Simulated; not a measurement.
Reactions of `O[SiH]1C[SiH2]1`.

Program: an electronic-structure code. Geometries: PBE0-D4/def2-TZVP. ΔE: electronic, gas phase. CBS: MP2 limit from def2 TZ/QZ plus the TZ coupled-cluster correction, frozen cores. This one scheme is used for every species, atoms too. DFT in def2-TZVPP. B3LYP here is the variant with VWN-RPA as its local correlation; programs differ in this. Open shells (•) are unrestricted, without spin–orbit coupling. Spin–orbit coupling would lower the free atoms: a little for C, O, Si. For Se outer-core shells are correlated without core-valence functions, so the limit isn't a true one: a few kJ/mol of doubt a bond, and 10 to 20 or more in all where bonds break to atoms. Scalar relativity is left out up to krypton. One conformer a species, not always the lowest. Close contacts that the SMILES don't draw, and that count in the energies: H···Si 1.63 Å in `O[SiH]1C[SiH2]1`.

```tsv
reaction	CCSD(T)/CBS(def2) (kJ/mol)
`O[SiH]1C[SiH2]1` + HCl → `Cl[SiH]1C[SiH2]1` + H₂O	?
`O[SiH]1C[SiH2]1` + NH₃ → `N[SiH]1C[SiH2]1` + H₂O	17
`O[SiH]1C[SiH2]1` → C• + 6 H• + O• + 2 Si•	?
`O[SiH]1C[SiH2]1` + H₂Se → `[SeH][SiH]1C[SiH2]1` + H₂O	-12
`O[SiH]1C[SiH2]1` + H₂S → `S[SiH]1C[SiH2]1` + H₂O	-3
`O[SiH]1C[SiH2]1` + H₂ → `C1[SiH2][SiH2]1` + H₂O	36
`O[SiH]1C[SiH2]1` + `F[SiH3]` → `F[SiH2][SiH]1C[SiH2]1` + H₂O	47
```

Question: Fill in the missing values. (Best estimate.)

Answer: The calculation gave: `O[SiH]1C[SiH2]1` + HCl → `Cl[SiH]1C[SiH2]1` + H₂O: -34.2 kJ/mol; `O[SiH]1C[SiH2]1` → C• + 6 H• + O• + 2 Si•: +3418.9 kJ/mol.

Largest T1 diagnostic: 0.014, for `O[SiH]1C[SiH2]1`.

Wall-clock times of runs on species here (2 to 12 atoms): PBE0-D4/def2-TZVPP single point (14 runs), 0.05 to 4.5 s each; CCSD(T)/def2-TZVPP single point (14 runs), 0.1 s to 4.6 min each. They ran on 2 to 4 threads of various AMD EPYC, Arm Neoverse and Intel Xeon processors (where recorded). Some hosts were shared with other jobs. The program was a development build.
